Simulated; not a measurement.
Program: an electronic-structure code.

A structure relaxed at PBE0-D4/def2-TZVP, charge 0, multiplicity 1:

```xyz
9

O     1.8317    0.0412   -1.5387
C     0.6277   -0.2862   -1.1041
C    -0.1696   -0.0879   -0.0189
Ga   -0.5306    0.6550    1.7265
B    -0.6748   -0.9110   -1.1534
Cl   -1.9452   -1.8561   -1.8462
H     2.2763    0.5895   -0.8785
H    -0.1908   -0.1978    2.9927
H    -1.2247    2.0534    1.8208
```

Q: Give its formula and SMILES.

A: C2H3BClGaO, `OC1=[C]([GaH2])B1Cl`.

Q: Point group (tolerance 0.08 Å, 0.16 Å for H)?

A: Cs.

Q: Summarise the bond lengths by kind.

A: 1 × C–O 1.321 Å; 1 × H–O 0.967 Å; 1 × C–C 1.361 Å; 2 × B–C 1.446 to 1.490 Å; 1 × C–Ga 1.931 Å; 2 × Ga–H 1.564 Å; 1 × B–Cl 1.728 Å.

Wall time of a run on this molecule: PBE0-D4/def2-TZVP vibrational analysis, 94 s. It ran on one NVIDIA H100 GPU, with 2 threads of AMD EPYC 7R13. Shared host and GPU; development build.
